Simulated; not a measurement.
W59+, configuration [He] 2s2 2p4 3s2 3p3 3d2 (not the ground configuration).

All-electron calculation, Dirac Kohn-Sham, exchange-only LDA, spin-unpolarised, spherical densities, point nucleus; open shells fill j = l - 1/2 first. Program: a radial shooting solver on a logarithmic mesh with Libxc functionals.

Energy parts (hartree):
| part | energy |
|---|---|
| total | -11649.0614 |
| kinetic | 13618.6377 |
| electron-nucleus | -26211.3472 |
| Hartree | 1081.7136 |
| exchange | -138.0656 |

Orbitals (lengths in bohr, moments of r in powers of bohr; r(max) is where P^2 peaks; r(90%) holds 90 % of the orbital's charge):
orbital  occ.  eigenvalue (hartree)   r(max)  r(90%)      <r^2>
1s1/2       2             -2737.938  0.01146  0.0334  0.0004623
2s1/2       2             -613.2487  0.06520   0.118   0.006800
2p1/2       2             -598.2761  0.04830   0.103   0.004816
2p3/2       2             -546.3058  0.05494   0.113   0.005924
3s1/2       2             -244.0108   0.1749   0.268    0.03855
3p1/2       2             -238.2020   0.1620   0.257    0.03436
3p3/2       1             -224.4783   0.1738   0.272    0.03892
3d3/2       2             -216.4648   0.1323   0.239    0.02827
3d5/2       0             -213.1167   0.1356   0.243    0.02950
4s1/2       0             -129.0571   0.3478   0.485     0.1332
4p1/2       0             -126.5247   0.3379   0.477     0.1270
4p3/2       0             -121.1501   0.3549   0.498     0.1389
4d3/2       0             -117.7866   0.3265   0.473     0.1217
4d5/2       0             -116.4463   0.3313   0.479     0.1250
4f5/2       0             -113.4214   0.2548   0.419    0.09264
4f7/2       0             -112.8811   0.2569   0.422    0.09399

The highest occupied level is 3d3/2 at -5890.3 eV. The density falls to 0.001 e/bohr^3 at r = 0.56 bohr. Summed over all electrons, <r^2> = 0.2773 bohr^2, which gives a Langevin (diamagnetic) susceptibility term of -0.22 x 10^-6 cm^3/mol.

The run behind this took 0.11 s (wall time) on one thread (processor not recorded).
